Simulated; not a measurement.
Results of a calculation; reference values are marked as such.
Ra, 88 electrons, occupied as [Rn] 7s2. Code: a radial shooting solver on a logarithmic mesh with Libxc functionals. Model: scalar-relativistic Kohn-Sham, LDA (Slater exchange, Perdew-Wang correlation), spin-polarised, spherical densities, finite nucleus; Fermi nuclear charge, rms radius 5.7211 fm; hard spherical wall at 6 bohr.

Local quantities along the radius. ELF = 1/(1 + alpha^2) is the electron localisation function; alpha = (tau - tau_W)/tau_unif compares the Pauli kinetic energy density with that of the uniform gas (summed over spins). tau is taken from the large components.

r (bohr),ELF,alpha
0.001028,1.000,0.02192
0.001371,0.999,0.02484
0.001843,0.999,0.02941
0.002478,0.999,0.03668
0.003332,0.998,0.04889
0.004444,0.995,0.07009
0.005975,0.987,0.1125
0.008033,0.960,0.2045
0.0108,0.851,0.4184
0.0144,0.574,0.8609
0.01937,0.346,1.376
0.02604,0.420,1.175
0.03501,0.668,0.7044
0.04669,0.736,0.5994
0.06277,0.514,0.9724
0.0844,0.359,1.336
0.1135,0.627,0.7720
0.1513,0.671,0.7005
0.2035,0.316,1.472
0.2736,0.542,0.9190
0.3678,0.708,0.6416
0.4945,0.402,1.221
0.6595,0.436,1.139
0.8867,0.649,0.7359
1.192,0.411,1.196
1.603,0.479,1.042
2.138,0.582,0.8480
2.874,0.333,1.414
3.864,0.624,0.7762
5.195,0.929,0.2756

On this mesh the ELF has minima near r = 0.023, 0.084, 0.20, 0.57, 1.4, 2.9 bohr, which separate the shells, and maxima near 0.047 (0.74), 0.13 (0.71), 0.37 (0.71), 0.89 (0.65), 1.9 (0.59).

The calculation behind this took 0.39 s of wall time on one thread (processor not recorded).
